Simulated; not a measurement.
The numbers below are computed, except where a source is named.
Kinetic energies: the exact non-interacting value of the Kohn-Sham orbitals and orbital-free approximations, as 100 (|E| - |E exact|)/|E exact|, negative where the magnitude is too small. Species: Zn2+ [Ar] 3d10; Ra [Rn] 7s2; Cm+ [Rn] 5f7 7s2; Bh [Rn] 5f14 6d5 7s2; B3+ [He]. Level of theory: non-relativistic Kohn-Sham, exchange-only B88, spin-polarised, spherical densities, point nucleus (a radial shooting solver on a logarithmic mesh with Libxc functionals). Every spin shell is full or empty, so the densities are truly spherical. Functionals are evaluated on that one density, not self-consistently.

[
 {"functional": "exact (hartree)", "Zn2+": "1777.15", "Ra": "23094.3", "Cm+": "28392.7", "Bh": "36734.5", "B3+": "21.9700"},
 {"functional": "Thomas-Fermi", "Zn2+": "-6.36", "Ra": "-4.46", "Cm+": "-4.34", "Bh": "-4.19", "B3+": "-9.17"},
 {"functional": "von Weizsacker", "Zn2+": "-50.63", "Ra": "-65.72", "Cm+": "-66.71", "Bh": "-67.91", "B3+": "0.00"},
 {"functional": "TF + vW", "Zn2+": "+43.01", "Ra": "+29.82", "Cm+": "+28.95", "Bh": "+27.90", "B3+": "+90.83"},
 {"functional": "LC94", "Zn2+": "-0.12", "Ra": "+0.04", "Cm+": "+0.04", "Bh": "+0.04", "B3+": "+1.51"},
 {"functional": "revAPBEK", "Zn2+": "+0.21", "Ra": "+0.19", "Cm+": "+0.18", "Bh": "+0.17", "B3+": "+2.27"},
 {"functional": "Perdew 92", "Zn2+": "-0.86", "Ra": "-0.65", "Cm+": "-0.63", "Bh": "-0.62", "B3+": "+1.97"},
 {"functional": "Thakkar", "Zn2+": "-0.56", "Ra": "-0.79", "Cm+": "-0.81", "Bh": "-0.85", "B3+": "+1.74"},
 {"functional": "Pearson", "Zn2+": "-1.31", "Ra": "-0.79", "Cm+": "-0.77", "Bh": "-0.75", "B3+": "-3.02"},
 {"functional": "LKT", "Zn2+": "+23.36", "Ra": "+15.36", "Cm+": "+14.87", "Bh": "+14.28", "B3+": "+61.49"},
 {"functional": "PG1", "Zn2+": "+18.51", "Ra": "+11.96", "Cm+": "+11.57", "Bh": "+11.10", "B3+": "+54.04"},
 {"functional": "DePristo-Kress", "Zn2+": "-0.20", "Ra": "-0.19", "Cm+": "-0.19", "Bh": "-0.19", "B3+": "+2.00"},
 {"functional": "Ernzerhof", "Zn2+": "-0.48", "Ra": "-0.45", "Cm+": "-0.45", "Bh": "-0.45", "B3+": "+5.65"}
]

Cost: 5 timed runs behind this needed 0.08 to 0.36 s of wall time each (median 0.3 s), on one thread of Intel Xeon Platinum 8375C. The hosts were shared, so the times are rough.
